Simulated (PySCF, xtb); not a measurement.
Al(H)2(OH)(OMe2) (C₂H₉AlO₂), SMILES COC.[OH][AlH2] (of its parts, which are bonded in the computed structure), neutral, multiplicity 1.

GFN2-xTB (xtb) at its own geometry gives an orbital gap of 7.01 eV and a dipole moment of 5.18 D.

The structure is a stationary point at PBE0-D3(BJ)/def2-SVP. The structure was generated by enumeration; whether it is a known compound was not checked.

**Question.** What does PBE0/def2-TZVP in PySCF give? (An estimate is asked for; the answer gives what the named calculation found.)

**Answer.** gap 7.68 eV (levels -7.14 and 0.54 eV), dipole 4.43 D.
